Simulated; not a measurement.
A set of 12 reactions (redistribution), with CCSD(T)/CBS values in kJ/mol:

| reaction | ΔE |
| --- | --- |
| `COB(C)N` + `[OH][Al]([OH])[SH]` → `COB(C)O` + `[NH2][Al]([OH])[SH]` | 18.8 |
| `O[SiH](F)[SiH2]F` + `N[Si]O` → `O[SiH2][SiH](O)F` + `N[Si]F` | -8.7 |
| `F[Si]([SiH3])(Cl)Cl` + `C[S][In]([Cl])[Cl]` → `[SiH3][In]([Cl])[Cl]` + `CS[Si](F)(Cl)Cl` | -26.3 |
| `CN[BH][AlH2]` + `BN([SiH3])CC` → `BN([SiH3])[CH2][AlH2]` + `CBNC` | -80.9 |
| `[SiH3][GeH3]` + `[SiH3]N[CH2][GeH3]` → `[GeH3][SiH2][GeH3]` + `CN[SiH3]` | -44.2 |
| `NCBBr` + `CN[SiH](O)O` → `CNBBr` + `NC[SiH](O)O` | -63.6 |
| `F[Si]O[SiH3]` + `[OH][InH][SH]` → `[SiH]O[SiH3]` + `[OH][In]([F])[SH]` | 152.2 |
| `F[SiH2][TeH]` + `BOCN` → `NC[TeH]` + `BO[SiH2]F` | -57.0 |
| `C[SiH2]C` + `[AlH2][O]P` → `C[SiH2]OP` + `[CH3][AlH2]` | 51.8 |
| `[CH3][Al]([CH3])[N]=C=O` + `N#[C][SnH2][Cl]` → `[CH3][Al]([CH3])[C]#N` + `O=C=[N][SnH2][Cl]` | 43.2 |
| `[I][Al]1[CH2][CH2]1` + `CC[SiH2]N` → `[NH2][Al]1[CH2][CH2]1` + `CC[SiH2]I` | 21.1 |
| `[NH2][Hf]([NH2])([NH2])[F]` + `[OH][Ti]([F])([F])[F]` → `[NH2][Hf]([NH2])([F])[F]` + `[NH2][Ti]([OH])([F])[F]` | -23.6 |

Computed with an electronic-structure code on PBE0-D4/def2-TZVP structures; ΔE is electronic, products minus reactants. CBS: MP2 limit from def2 TZ/QZ plus the TZ coupled-cluster correction, frozen cores. This one scheme is used for every species. Functionals use def2-TZVPP. B3LYP here is the variant with VWN-RPA as its local correlation; programs differ in this. Elements past krypton have def2 core potentials. For Br, Ge, Hf, I, In, Sn, Te, Ti outer-core shells are correlated without core-valence functions, which leaves a few kJ/mol of doubt a bond. Scalar relativity is left out up to krypton. Each species was taken in one conformer, which may not be the lowest. Close contacts that the SMILES don't draw, and that count in the energies: H···Al 1.95 Å in `BN([SiH3])[CH2][AlH2]`.

Task: Give the mean, mean absolute and largest difference (level minus CCSD(T)/CBS, kJ/mol) for: PBE-D4, B3LYP-D4, ωB97M-V, B2PLYP, r2SCAN, PBE0, HF/def2-TZVPP, SCS-MP2/def2-TZVPP, CCSD/def2-TZVPP, CCSD(T)/def2-TZVPP, HF/def2-QZVPP, SCS-MP2/def2-QZVPP, MP2/CBS(def2), CCSD/CBS(def2). (Best estimate.)

Result: the program gave:
```tsv
level	mean	mean absolute	largest
PBE-D4	0.9	4.5	25.5
B3LYP-D4	0.6	1.9	7.0
ωB97M-V	0.2	3.7	9.1
B2PLYP	1.0	1.8	-4.0
r2SCAN	0.8	4.1	14.2
PBE0	1.3	4.0	20.6
HF/def2-TZVPP	2.9	4.2	11.0
SCS-MP2/def2-TZVPP	1.0	2.8	-5.2
CCSD/def2-TZVPP	1.6	2.2	4.7
CCSD(T)/def2-TZVPP	1.3	2.1	4.8
HF/def2-QZVPP	2.8	4.4	10.3
SCS-MP2/def2-QZVPP	0.3	1.9	-6.7
MP2/CBS(def2)	-0.6	2.4	-6.0
CCSD/CBS(def2)	0.3	0.8	2.3
```

The largest T1 diagnostic in the set is 0.024, for `[NH2][Ti]([OH])([F])[F]` (customary mark 0.02).

CCSD(T)/CBS is a level of theory with its own doubt, and the functionals carry their triple-zeta basis error, so these figures describe this set and don't rank the functionals.

Wall times of runs on species here (5 to 15 atoms): PBE-D4/def2-TZVPP single point (48 runs), 0.8 to 7.5 s each on 2 to 4 threads; B3LYP-D4/def2-TZVPP single point (48 runs), 1.2 to 21 s each on 2 to 4 threads; CCSD(T)/def2-QZVPP single point (6 runs), 3.1 s to 6.2 min each on 2 threads, plus one NVIDIA H100 GPU for 4 of the runs; wB97M-V/def2-TZVPP single point (48 runs), 3 to 28 s each on 2 to 4 threads; PBE0-D4/def2-TZVP relaxation (48 runs), 3.3 s to 1.8 min each on 2 to 4 threads, plus one NVIDIA H100 GPU for one of the runs; PBE0-D4/def2-TZVP vibrational analysis (38 runs), 21 s to 7.2 min each on 2 to 4 threads. They ran on various AMD EPYC, Arm Neoverse and Intel Xeon processors (where recorded). Some hosts and some GPUs were shared, and the program was a development build.
